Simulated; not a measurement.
Starting geometry of a relaxation: GaI2, multiplicity 2.

```xyz
3

Ga     0.7697     0.3604     0.2644
I     -0.7129     1.5215    -1.6034
I     -0.0568    -1.8819     1.3390
```
Charge 0, spin multiplicity 2.

Question: What does the optimisation end at, by PBE0/def2-TZVP with def2 ECPs, unrestricted?

Answer: After 4 energy evaluations the energy has fallen by 8.41 kJ/mol and the intended bonds are there, in a shape that is bent, 122°. The end point (C2v): minimum.

Final distances Ga1–I2 2.530 Å, Ga1–I3 2.530 Å; angles at Ga1 122°.

No other multiplicity that converged ends lower. At the end point <S²> = 0.76. Spin–orbit coupling is left out, which matters for heavy atoms. Bonds are judged by distance (1.2 times the sum of covalent radii, 1.32 for bridging hydrogen, 1.5 where pieces are held stiffly; atoms across a flat four-ring of two O, N, S or halogen bridges, and doubly bridged s-block atoms, are not joined).
